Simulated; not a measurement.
All-electron atom: Bh IV in [Rn] 5f13.5 6d4 7s0.5 (fractional occupations, a model configuration). All-electron calculation, Dirac Kohn-Sham, PBE, spin-unpolarised, spherical densities, finite nucleus; open shells fill j = l - 1/2 first; Fermi nuclear charge, rms radius 5.97 fm (estimated from 0.836 A^(1/3) + 0.57 fm). Program: a radial shooting solver on a logarithmic mesh with Libxc functionals.

X-ray form factor f0, the Fourier transform of the density (f0(0) = 104):

| sin(theta)/lambda (1/angstrom) | f0 (electrons) |
|---|---|
| 0.05 | 103.029 |
| 0.1 | 100.314 |
| 0.15 | 96.346 |
| 0.2 | 91.689 |
| 0.25 | 86.801 |
| 0.3 | 81.980 |
| 0.4 | 73.106 |
| 0.5 | 65.524 |
| 0.6 | 59.176 |
| 0.8 | 49.405 |
| 1 | 42.364 |
| 1.25 | 35.910 |
| 1.5 | 30.909 |
| 2 | 23.087 |

Timing: the calculation behind this took 0.2 s (wall time) on one thread (processor not recorded).
